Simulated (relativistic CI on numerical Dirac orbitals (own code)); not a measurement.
# Energy levels of Pa³⁸⁺

These numbers are calculated, not measured: Dirac-Coulomb-Breit CI, separate exchange-only KLI orbitals for each configuration, a model potential for QED, unscaled Slater integrals (own radial code, finite nucleus).

CI space (outside the closed core [Ar] 3d10 4p6 4d10): 4s²4f⁷, 4s²4f⁶5s, 4s²4f⁵5s², 4s4f⁸, 4f⁹. Levels of other configurations are missing.

| No. | Configuration | Term | J | E (cm⁻¹) | % | Next component (%) | jj configuration (%) |
| --- | --- | --- | --- | --- | --- | --- | --- |
| 41 | 4s²4f⁷ | ⁶G° | 9/2 | 249884.5 | 22 | 17 ⁴H° | 4f5/2^4 4f7/2^3 (81) |
| 42 | 4s²4f⁷ | ⁶F° | 5/2 | 254791.3 | 28 | 17 ⁴F° | 4f5/2^4 4f7/2^3 (67) |
| 43 | 4s²4f⁷ | ⁶P° | 7/2 | 254896.8 | 17 | 16 ²G° | 4f5/2^3 4f7/2^4 (47) |
| 44 | 4s²4f⁷ | ²I° | 11/2 | 257188.3 | 23 | 21 ⁶G° | 4f5/2^4 4f7/2^3 (80) |
| 45 | 4s²4f⁷ | ⁴G° | 7/2 | 258768.0 | 29 | 17 ⁴H° | 4f5/2^4 4f7/2^3 (77) |
| 46 | 4s²4f⁷ | ²K° | 15/2 | 259205.1 | 23 | 21 ⁶H° | 4f5/2^4 4f7/2^3 (93) |
| 47 | 4s²4f⁷ | ⁴I° | 15/2 | 261451.0 | 32 | 27 ⁴K° | 4f5/2^4 4f7/2^3 (92) |
| 48 | 4s²4f⁷ | ⁶F° | 3/2 | 261525.3 | 37 | 22 ⁶G° | 4f5/2^4 4f7/2^3 (70) |
| 49 | 4s²4f⁷ | ⁴L° | 17/2 | 261728.1 | 32 | 19 ²L° | 4f5/2^4 4f7/2^3 (71) |
| 50 | 4s²4f⁷ | ⁴I° | 13/2 | 262791.2 | 22 | 17 ⁴H° | 4f5/2^4 4f7/2^3 (81) |
| 51 | 4s²4f⁷ | ²H° | 9/2 | 266071.8 | 28 | 23 ⁴I° | 4f5/2^4 4f7/2^3 (84) |
| 52 | 4s²4f⁷ | ⁴L° | 19/2 | 267267.3 | 28 | 25 ²M° | 4f5/2^4 4f7/2^3 (89) |
| 53 | 4s²4f⁷ | ⁴I° | 13/2 | 270759.1 | 36 | 31 ²I° | 4f5/2^4 4f7/2^3 (89) |
| 54 | 4s²4f⁷ | ⁴H° | 11/2 | 271333.2 | 27 | 16 ⁴I° | 4f5/2^4 4f7/2^3 (79) |
| 55 | 4s²4f⁷ | ⁴H° | 9/2 | 272007.1 | 23 | 19 ⁴G° | 4f5/2^4 4f7/2^3 (81) |
| 56 | 4s²4f⁷ | ⁶G° | 7/2 | 272223.7 | 20 | 19 ⁴G° | 4f5/2^4 4f7/2^3 (72) |
| 57 | 4s²4f⁷ | ⁴L° | 17/2 | 272351.8 | 29 | 21 ⁴K° | 4f5/2^4 4f7/2^3 (88) |
| 58 | 4s²4f⁷ | ⁴H° | 13/2 | 274264.2 | 18 | 18 ⁴L° | 4f5/2^4 4f7/2^3 (77) |
| 59 | 4s²4f⁷ | ⁴D° | 1/2 | 276626.5 | 77 | 17 ²P° | 4f5/2^4 4f7/2^3 (66) |
| 60 | 4s²4f⁷ | ⁴D° | 3/2 | 276768.7 | 50 | 19 ⁴F° | 4f5/2^4 4f7/2^3 (52) |
| 61 | 4s²4f⁷ | ⁴G° | 9/2 | 278808.6 | 30 | 20 ⁶D° | 4f5/2^3 4f7/2^4 (71) |
| 62 | 4s²4f⁷ | ⁴H° | 7/2 | 281072.9 | 22 | 17 ⁴F° | 4f5/2^4 4f7/2^3 (66) |
| 63 | 4s²4f⁷ | ⁴G° | 5/2 | 283624.7 | 40 | 32 ²F° | 4f5/2^4 4f7/2^3 (68) |
| 64 | 4s²4f⁷ | ⁴G° | 11/2 | 287095.1 | 22 | 16 ⁴K° | 4f5/2^4 4f7/2^3 (61) |
| 65 | 4s²4f⁷ | ²L° | 17/2 | 291779.6 | 27 | 20 ⁴L° | 4f5/2^3 4f7/2^4 (51) |
| 66 | 4s²4f⁷ | ⁴G° | 7/2 | 293177.7 | 29 | 25 ²G° | 4f5/2^4 4f7/2^3 (66) |
| 67 | 4s²4f⁷ | ⁴L° | 19/2 | 293481.3 | 46 | 27 ⁴N° | 4f5/2^3 4f7/2^4 (62) |
| 68 | 4s²4f⁷ | ⁴H° | 11/2 | 294325.9 | 18 | 17 ⁴G° | 4f5/2^3 4f7/2^4 (64) |
| 69 | 4s²4f⁷ | ⁴D° | 5/2 | 294642.1 | 41 | 23 ⁴P° | 4f5/2^4 4f7/2^3 (85) |
| 70 | 4s²4f⁷ | ²I° | 13/2 | 295256.1 | 21 | 19 ²K° | 4f5/2^4 4f7/2^3 (70) |

Energies count from the lowest computed level; ° marks odd parity. Filled j subshells are mostly left out of the jj labels.

The mean weight of the leading LS term, summed over parents, in these 30 levels is 30 %, and that of the leading jj configuration (from the same eigenvectors) 73 %, so jj coupling describes them better and the LS labels are nominal.

At this charge energies of transitions that change n are usually good to better than 1 %, and those within a shell (Δn = 0) to a few per cent. Terms inside the open d or f shell come out 10 to 20 % too wide with unscaled integrals.

LS names give the leading component of a level, which can be under half, so a name can repeat, a term be missing and a line seem to break the LS rules.

The run behind this took 0.99 s on one thread (processor not recorded).
